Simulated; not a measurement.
Neutral oganesson inside a hard spherical wall (all orbitals vanish at R), configuration held at [Rn] 5f14 6d10 7s2 7p6 and not refilled when levels cross. Method: scalar-relativistic Kohn-Sham, PBE, spin-unpolarised, spherical densities, finite nucleus; Fermi nuclear charge, rms radius 6.14 fm (estimated from 0.836 A^(1/3) + 0.57 fm); computed with a radial shooting solver on a logarithmic mesh with Libxc functionals. Eigenvalues in eV, with the zero of energy where the potential of the charges vanishes at infinity; a dash marks a level that is unbound or too diffuse for the functional's potential to be trusted. A positive occupied level is held by the wall or, in an anion where self-interaction has pushed it up, behind a barrier. The pressure on the wall is -dE/dV.

[
 {"R (bohr)": "free", "E (hartree)": "-54157.1532", "kinetic (hartree)": "75574.454", "e(6p)": "-111.98", "e(6d)": "-36.095", "e(7s)": "-27.767", "e(7p)": "-7.114", "e(7d, empty)": "-", "e(6f, empty)": "-", "pressure (GPa)": "0"},
 {"R (bohr)": "20", "E (hartree)": "-54157.1532", "kinetic (hartree)": "75574.454", "e(6p)": "-111.98", "e(6d)": "-36.095", "e(7s)": "-27.767", "e(7p)": "-7.114", "e(7d, empty)": "-", "e(6f, empty)": "-", "pressure (GPa)": "< 0.0001"},
 {"R (bohr)": "15", "E (hartree)": "-54157.1532", "kinetic (hartree)": "75574.454", "e(6p)": "-111.98", "e(6d)": "-36.095", "e(7s)": "-27.767", "e(7p)": "-7.114", "e(7d, empty)": "1.001", "e(6f, empty)": "2.471", "pressure (GPa)": "< 0.0001"},
 {"R (bohr)": "12", "E (hartree)": "-54157.1532", "kinetic (hartree)": "75574.454", "e(6p)": "-111.98", "e(6d)": "-36.094", "e(7s)": "-27.766", "e(7p)": "-7.113", "e(7d, empty)": "1.303", "e(6f, empty)": "3.480", "pressure (GPa)": "0.000185"},
 {"R (bohr)": "10", "E (hartree)": "-54157.1530", "kinetic (hartree)": "75574.456", "e(6p)": "-111.97", "e(6d)": "-36.083", "e(7s)": "-27.756", "e(7p)": "-7.105", "e(7d, empty)": "1.720", "e(6f, empty)": "4.587", "pressure (GPa)": "0.00479"},
 {"R (bohr)": "7", "E (hartree)": "-54157.1429", "kinetic (hartree)": "75574.543", "e(6p)": "-111.58", "e(6d)": "-35.709", "e(7s)": "-27.410", "e(7p)": "-6.794", "e(7d, empty)": "3.663", "e(6f, empty)": "7.649", "pressure (GPa)": "0.688"},
 {"R (bohr)": "6", "E (hartree)": "-54157.1111", "kinetic (hartree)": "75574.765", "e(6p)": "-110.84", "e(6d)": "-34.983", "e(7s)": "-26.755", "e(7p)": "-6.168", "e(7d, empty)": "5.577", "e(6f, empty)": "9.500", "pressure (GPa)": "3.84"},
 {"R (bohr)": "5", "E (hartree)": "-54156.9787", "kinetic (hartree)": "75575.547", "e(6p)": "-108.86", "e(6d)": "-33.086", "e(7s)": "-25.083", "e(7p)": "-4.377", "e(7d, empty)": "9.762", "e(6f, empty)": "12.715", "pressure (GPa)": "23.5"},
 {"R (bohr)": "4", "E (hartree)": "-54156.3823", "kinetic (hartree)": "75578.590", "e(6p)": "-103.80", "e(6d)": "-28.349", "e(7s)": "-20.920", "e(7p)": "1.029", "e(7d, empty)": "20.459", "e(6f, empty)": "19.549", "pressure (GPa)": "174"},
 {"R (bohr)": "3.5", "E (hartree)": "-54155.4371", "kinetic (hartree)": "75583.112", "e(6p)": "-98.604", "e(6d)": "-23.602", "e(7s)": "-16.493", "e(7p)": "7.592", "e(7d, empty)": "32.278", "e(6f, empty)": "26.247", "pressure (GPa)": "544"}
]

Time and hardware: 10 timed runs behind this took 0.17 to 0.21 s of wall time each (median 0.19 s), on one thread of Intel Xeon Platinum 8375C. The hosts were shared with other jobs.
